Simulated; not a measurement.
`OCCC[SiH3]` + CH₃OH → `COCCO` + `C[SiH3]`  (substitution at a C–C bond)

Calculated with an electronic-structure code (gas phase, PBE0-D4/def2-TZVP geometries, no zero-point term in ΔE). CBS: MP2 limit from def2 TZ/QZ plus the TZ coupled-cluster correction, frozen cores. This one scheme is used for every species. Functionals use def2-TZVPP. B3LYP here is the variant with VWN-RPA as its local correlation; programs differ in this. One conformer a species, not always the lowest.

`OCCC[SiH3]`:

Z-matrix (Å, degrees):
```
C
C 1 1.512
O 1 1.414 2 108.4
H 1 1.099 2 109.4 3 -121.1
H 1 1.100 2 110.0 3 121.0
C 2 1.527 1 113.7 3 -58.8
H 2 1.095 1 108.3 3 63.3
H 2 1.095 1 107.9 3 178.5
H 3 0.959 1 108.8 2 175.2
Si 6 1.878 2 115.7 1 -60.9
H 6 1.095 2 109.7 1 177.9
H 6 1.094 2 109.7 1 61.4
H 10 1.489 6 112.5 2 68.3
H 10 1.488 6 109.9 2 -171.5
H 10 1.491 6 110.4 2 -52.0
```

CH₃OH:

Cartesian coordinates in Å:
```
C 0.349 0.015 -0.068
O -0.863 -0.549 0.378
H 1.129 -0.728 0.104
H 0.617 0.923 0.486
H 0.332 0.249 -1.139
H -1.565 0.089 0.238
```

`COCCO`:

```xyz
13

C    -0.017   -0.649   -1.850
O    -0.483   -0.394   -0.554
C     0.540   -0.003    0.330
C    -0.111    0.365    1.638
O    -1.012    1.436    1.488
H    -0.875   -0.932   -2.460
H     0.712   -1.470   -1.859
H     0.456    0.240   -2.288
H     1.080    0.865   -0.078
H     1.262   -0.821    0.476
H     0.653    0.682    2.352
H    -0.614   -0.521    2.051
H    -1.590    1.203    0.755
```

`C[SiH3]`:

```xyz
8

C    -0.729    0.611    0.265
Si    0.652   -0.547   -0.237
H    -1.642    0.389   -0.291
H    -0.454    1.650    0.066
H    -0.947    0.515    1.330
H     0.275   -1.962    0.032
H     1.895   -0.244    0.523
H     0.950   -0.413   -1.688
```

| level | ΔE (kJ/mol) | difference from CCSD(T)/CBS |
| --- | --- | --- |
| PBE-D4 | 6.6 | -4.8 |
| r2SCAN-D4 | 2.9 | -8.5 |
| ωB97X-V | 4.4 | -7.0 |
| PBE | 2.5 | -8.9 |
| r2SCAN | 1.7 | -9.7 |
| B3LYP | -2.5 | -13.9 |
| HF/def2-TZVPP | -4.6 | -16.0 |
| SCS-MP2/def2-QZVPP | 10.4 | -1.0 |
| HF/CBS(def2) | -4.5 | -15.9 |
| MP2/CBS(def2) | 15.7 | 4.3 |
| CCSD(T)/CBS | 11.4 | 0 |

Largest T1 diagnostic among the species: 0.010.

In def2-TZVPP, CCSD(T) changes the Hartree–Fock value by +12.6 kJ/mol (the triples alone add +0.6 kJ/mol) and MP2 changes it by +16.9 kJ/mol. The D4 term adds +6.7 kJ/mol with B3LYP and +3.8 kJ/mol with PBE0; it sums over pairs of atoms, weighted by their polarisabilities, and B3LYP, whose exchange is more repulsive, gets the larger term.

CCSD(T)/CBS has its own doubt, a few kJ/mol and more with outer-core shells, so smaller differences from it don't rank the levels.

Wall-clock times of runs on species here (6 to 15 atoms): PBE-D4/def2-TZVPP single point (4 runs), 0.75 to 3.6 s each on 2 to 4 threads; r2SCAN-D4/def2-TZVPP single point (4 runs), 1.4 to 6.5 s each on 2 to 4 threads; wB97X-V/def2-TZVPP single point (4 runs), 2.1 to 10 s each on 2 to 4 threads; PBE0-D4/def2-TZVP relaxation (4 runs), 2.9 to 27 s each on 2 to 4 threads, plus one NVIDIA H100 GPU for one of the runs; PBE0-D4/def2-TZVP vibrational analysis (2 runs), 18 to 29 s each on 2 to 4 threads; CCSD(T)/def2-QZVPP single point, 87 s on 2 threads. They ran on AMD EPYC 7R13 or Arm Neoverse V2 (where recorded). Some hosts and some GPUs were shared, and the program was a development build.
